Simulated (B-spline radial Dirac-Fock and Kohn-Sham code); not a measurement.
## EELS cross sections of the Md M1 (3s) edge

System: the free mendelevium atom in the configuration 1s2 2s2 2p6 3s2 3p6 3d10 4s2 4p6 4d10 4f14 5s2 5p6 5d10 5f13 6s2 6p6 7s2. Calculated with a B-spline atomic structure program, using the first Born approximation with generalised oscillator strengths from a Dirac-Hartree-Slater potential (longitudinal and transverse terms; continuum final states only, so no white lines or fine structure). The edge is taken at 7412.0 eV (orbital energy of the model).

Input file task.json (cfg lists n, l and occupation; rrms is the nuclear radius in fm):

```json
{"items": [{
  "Z": 101,
  "q": 0,
  "cfg": [[1, 0, 2], [2, 0, 2], [2, 1, 6], [3, 0, 2], [3, 1, 6], [3, 2, 10], [4, 0, 2], [4, 1, 6], [4, 2, 10], [4, 3, 14], [5, 0, 2], [5, 1, 6], [5, 2, 10], [5, 3, 13], [6, 0, 2], [6, 1, 6], [7, 0, 2]],
  "A": 258,
  "rrms": 5.8921,
  "do": "eels",
  "beams": [[60, 5], [60, 10], [60, 20], [80, 20], [100, 5], [100, 10], [100, 50], [100, 100], [120, 100], [200, 5], [200, 10], [200, 100], [300, 10], [300, 20]]
}]}
```

Launch: `python xray2_run.py task.json out`

Edge shape dσ/dE in barn per eV:

| E − edge (eV) | 60 kV, 5 mrad | 100 kV, 5 mrad | 200 kV, 5 mrad |
| --- | --- | --- | --- |
| 1 | 8.46e-05 | 0.000143 | 0.000303 |
| 3 | 7.92e-05 | 0.000136 | 0.000293 |
| 6 | 7.57e-05 | 0.000131 | 0.000286 |
| 10 | 7.37e-05 | 0.000128 | 0.000281 |
| 15 | 7.26e-05 | 0.000127 | 0.000277 |
| 20 | 7.22e-05 | 0.000126 | 0.000275 |
| 30 | 7.18e-05 | 0.000125 | 0.000273 |
| 40 | 7.16e-05 | 0.000125 | 0.000273 |
| 50 | 7.13e-05 | 0.000124 | 0.000272 |
| 65 | 7.07e-05 | 0.000123 | 0.000270 |
| 80 | 7.00e-05 | 0.000122 | 0.000267 |
| 100 | 6.92e-05 | 0.000120 | 0.000264 |
| 125 | 6.82e-05 | 0.000119 | 0.000260 |
| 150 | 6.73e-05 | 0.000117 | 0.000257 |
| 200 | 6.54e-05 | 0.000114 | 0.000249 |
| 250 | 6.36e-05 | 0.000111 | 0.000243 |
| 300 | 6.18e-05 | 0.000108 | 0.000236 |

For the first setting the maximum lies 1 eV above the edge. The intensity 300 eV above the edge is 73 % of the maximum.
